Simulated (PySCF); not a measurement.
Gas-phase reaction: 4 Sb(CH3)3 = 4 SbH3 + 3 C4H8 (1-butene)

Method: PySCF energies plus ideal-gas RRHO corrections (1 bar). S°(298 K) at PBE0/def2-TZVP differs from the NASA 1993 table for C4H8 (1-butene) (-15 J/mol/K); whether the harmonic model or the table's entry is off was not settled. † marks an energy on the PBE0/def2-TZVP geometry and frequencies; other levels use their own. All species are closed-shell singlets. Sb: scalar-relativistic def2 core potential, no spin-orbit coupling. The harmonic model lacks anharmonicity and excited electronic states, which grow with temperature; levels with a mode under 35 cm⁻¹ are left out. Internal rotation in C4H8 (1-butene) is treated as a harmonic vibration of one conformer, which makes the entropy rough. Soft modes under 120 cm⁻¹ make the harmonic entropy rough for Sb(CH3)3.

```json
[
 {"level": "PBE/def2-SVP", "ΔE electronic, kJ": "414", "ΔH°(298 K), kJ": "328", "ΔS°(298 K), J/K": "368", "ΔG°(1200 K), kJ": "-74"},
 {"level": "PBE/def2-TZVP†", "ΔE electronic, kJ": "497", "ΔH°(298 K), kJ": "412", "ΔS°(298 K), J/K": "378", "ΔG°(1200 K), kJ": "-3"},
 {"level": "PBE0/def2-SVP†", "ΔE electronic, kJ": "429", "ΔH°(298 K), kJ": "344", "ΔS°(298 K), J/K": "378", "ΔG°(1200 K), kJ": "-71"},
 {"level": "PBE0/def2-TZVP", "ΔE electronic, kJ": "511", "ΔH°(298 K), kJ": "425", "ΔS°(298 K), J/K": "378", "ΔG°(1200 K), kJ": "10"},
 {"level": "r2SCAN/def2-TZVP†", "ΔE electronic, kJ": "529", "ΔH°(298 K), kJ": "444", "ΔS°(298 K), J/K": "378", "ΔG°(1200 K), kJ": "29"},
 {"level": "ωB97X-V/def2-TZVP†", "ΔE electronic, kJ": "523", "ΔH°(298 K), kJ": "438", "ΔS°(298 K), J/K": "378", "ΔG°(1200 K), kJ": "23"}
]
```
ΔH° is lowest at PBE/def2-SVP and highest at r2SCAN/def2-TZVP†. No reference value is set beside these.
